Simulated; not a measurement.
Reactions of GeH4OSi (`[SiH3][O][GeH]`).

Isolated molecules relaxed with PBE0-D4/def2-TZVP; ΔE leaves out vibrations. CBS: MP2 limit from def2 TZ/QZ plus the TZ coupled-cluster correction, frozen cores. This one scheme is used for every species. DFT in def2-TZVPP. B3LYP here is the variant with VWN-RPA as its local correlation; programs differ in this. For Ge outer-core shells are correlated without core-valence functions, which leaves a few kJ/mol of doubt a bond. Scalar relativity is left out up to krypton. One conformer a species, not always the lowest.

```json
{"reaction": "`[SiH3][O][GeH]` + H₂S → `[SH][GeH]` + `O[SiH3]`", "HF/CBS(def2) (kJ/mol)": "-8", "B3LYP-D4 (kJ/mol)": "-18"}
{"reaction": "`[SiH3][O][GeH]` + `N1[SiH2]P1` → `[SiH3]N1[SiH2]P1` + `[OH][GeH]`", "HF/CBS(def2) (kJ/mol)": "30", "B3LYP-D4 (kJ/mol)": "18"}
{"reaction": "`[SiH3][O][GeH]` + `CC(F)(Cl)Cl` → `[SiH3][O][Ge][Cl]` + `CC(F)Cl`", "HF/CBS(def2) (kJ/mol)": "-237", "B3LYP-D4 (kJ/mol)": "-230"}
{"reaction": "`[SiH3][O][GeH]` + `CCB(Cl)Cl` → `C[CH2][GeH]` + `[SiH3]OB(Cl)Cl`", "HF/CBS(def2) (kJ/mol)": "-15", "B3LYP-D4 (kJ/mol)": "-10"}
{"reaction": "`[SiH3][O][GeH]` + `[CH3][Al]([SH])[Cl]` → `[SH][GeH]` + `[CH3][Al]([Cl])[O][SiH3]`", "HF/CBS(def2) (kJ/mol)": "-70", "B3LYP-D4 (kJ/mol)": "-69"}
{"reaction": "`[SiH3][O][GeH]` + `O[SiH2][SiH3]` → `[SiH3]O[SiH2][SiH3]` + `[OH][GeH]`", "HF/CBS(def2) (kJ/mol)": "-11", "B3LYP-D4 (kJ/mol)": "-14"}
{"reaction": "`[SiH3][O][GeH]` + `[CH3][GeH2][F]` → `[CH3][GeH]([F])[SiH3]` + `[OH][GeH]`", "HF/CBS(def2) (kJ/mol)": "111", "B3LYP-D4 (kJ/mol)": "78"}
{"reaction": "`[SiH3][O][GeH]` + `C=CCO` → `C=CCO[SiH3]` + `[OH][GeH]`", "HF/CBS(def2) (kJ/mol)": "15", "B3LYP-D4 (kJ/mol)": "9"}
{"reaction": "`[SiH3][O][GeH]` + `O[SiH](Cl)Cl` → `[SiH3]O[SiH](Cl)Cl` + `[OH][GeH]`", "HF/CBS(def2) (kJ/mol)": "-10", "B3LYP-D4 (kJ/mol)": "-12"}
{"reaction": "`[SiH3][O][GeH]` + `C[S][GeH2][SiH3]` → `C[S][GeH]` + `[SiH3][O][GeH2][SiH3]`", "HF/CBS(def2) (kJ/mol)": "-20", "B3LYP-D4 (kJ/mol)": "-20"}
```

Problem. Give the CCSD(T)/CBS values in the same order. (An estimate is asked.)

Solution. The program gave: -18, 18, -224, -13, -65, -14, 79, 9, -12, -20 kJ/mol.

Largest T1 diagnostic: 0.016, for `[OH][GeH]`.

Wall-clock times of runs on species here (3 to 13 atoms): PBE0-D4/def2-TZVPP single point (26 runs), 0.25 to 8.5 s each on 2 to 4 threads; B3LYP-D4/def2-TZVPP single point (26 runs), 0.25 to 9 s each on 2 to 4 threads; PBE0-D4/def2-TZVP relaxation (26 runs), 0.6 s to 3.1 min each on 2 to 4 threads; CCSD(T)/def2-TZVPP single point (26 runs), 0.3 s to 3.9 min each on 2 to 4 threads, plus one NVIDIA H100 GPU for 2 of the runs; PBE0-D4/def2-TZVP vibrational analysis (23 runs), 2.9 s to 3.7 min each on 2 to 4 threads. They ran on various AMD EPYC, Arm Neoverse and Intel Xeon processors (where recorded). Some hosts and some GPUs were shared, so the times are rough. The program was a development build.
